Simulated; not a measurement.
Consider the formal exchange of groups at the Si–C bond: `FC([SiH3])O[SiH3]` + `F[SiH]1[CH2][AlH]1` → `F[Si]1([SiH3])[CH2][AlH]1` + `FCO[SiH3]`.

Calculated with an electronic-structure code (gas phase, PBE0-D4/def2-TZVP geometries, no zero-point term in ΔE). CBS: MP2 limit from def2 TZ/QZ plus the TZ coupled-cluster correction, frozen cores. DFT in def2-TZVPP. Each species was taken in one conformer, which may not be the lowest.

```json
{"level": "PBE-D4", "ΔE (kcal/mol)": "-11.3"}
{"level": "ωB97X-V", "ΔE (kcal/mol)": "-8.7"}
{"level": "HF/def2-QZVPP", "ΔE (kcal/mol)": "-7.5"}
{"level": "CCSD/CBS(def2)", "ΔE (kcal/mol)": "-8.7"}
```

Problem. What does CCSD(T)/CBS give? (Best estimate.)

Solution. Computed: -9.0 kcal/mol. The listed levels differ from it by -2.3, 0.3, 1.5, 0.3 kcal/mol.

Largest T1 diagnostic among the species: 0.014.

In def2-TZVPP, CCSD(T) changes the Hartree–Fock value by −1.4 kcal/mol (the triples alone add −0.3 kcal/mol) and MP2 changes it by −1.1 kcal/mol.

CCSD(T)/CBS has its own doubt, a few kJ/mol and more with outer-core shells, so smaller differences from it don't rank the levels.

Wall times of runs on species here (8 to 12 atoms): PBE-D4/def2-TZVPP single point (4 runs), 2.8 to 3.2 s each; CCSD(T)/def2-TZVPP single point (4 runs), 56 s to 4.1 min each. They ran on 2 to 4 threads of Arm Neoverse V1 or Arm Neoverse V2. The hosts were shared with other jobs. The program was a development build.
